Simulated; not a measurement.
`O=C[SiH](Cl)O[SiH3]` → `O=CO[SiH3]` + `[SiH]Cl`  (silylene formation by 1,1-elimination)

Program: an electronic-structure code. Geometries: PBE0-D4/def2-TZVP. ΔE: electronic, gas phase. CCSD(T)/CBS adds triple-zeta CCSD(T) − MP2 to the extrapolated MP2 energy (def2 sets, frozen cores). This one scheme is used for every species. DFT in def2-TZVPP. B3LYP here is the variant with VWN-RPA as its local correlation; programs differ in this. Each species was taken in one conformer, which may not be the lowest.

(1) Is it downhill or uphill in electronic energy at CCSD(T)/CBS, and by how much? (Best estimate.)

(2) What do these levels give: BLYP-D4, B97M-V, BHLYP-D4, CAM-B3LYP-D4, B3LYP, r2SCAN0? (Best estimate.)

Largest T1 diagnostic among the species: 0.016.

Answers

(1) Computed: Uphill: ΔE = +2.85 eV.

(2) The calculation gave: BLYP-D4 2.56, B97M-V 2.72, BHLYP-D4 2.93, CAM-B3LYP-D4 2.82, B3LYP 2.52, r2SCAN0 2.89 eV.

At CCSD(T), def2-SVP lies −0.45 eV from the extrapolated value and def2-TZVPP −0.10 eV. From BLYP to BHLYP (50 % exact exchange), in def2-TZVPP and without D4, ΔE moves by +0.44 eV. The D4 term adds +0.21 eV with B3LYP and +0.12 eV with PBE0; it sums over pairs of atoms, weighted by their polarisabilities, and B3LYP, whose exchange is more repulsive, gets the larger term.

Wall times of runs on species here (3 to 11 atoms): BLYP-D4/def2-TZVPP single point (3 runs), 1.2 to 3.2 s each; PBE0-D4/def2-TZVP vibrational analysis (3 runs), 11 s to 3.4 min each. They ran on 2 to 4 threads of Arm Neoverse V2 or virtual AMD Turin (where recorded). Some hosts were shared, and the program was a development build.
